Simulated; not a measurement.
The gradient vanishes at this geometry of [BH2]+.

```xyz
3

B      0.0000     0.0001    -0.0001
H     -1.1660    -0.0117     0.0343
H      1.1659     0.0116    -0.0343
```
Charge +1, spin multiplicity 1.

**Question.** Minimum or saddle, according to Hartree-Fock/cc-pVTZ, unrestricted?

**Answer.** Minimum. Vibrational wavenumbers (cm⁻¹): 1046, 1046, 2779, 3072. No other multiplicity that converged ends lower. At this point <S²> = 0.00.
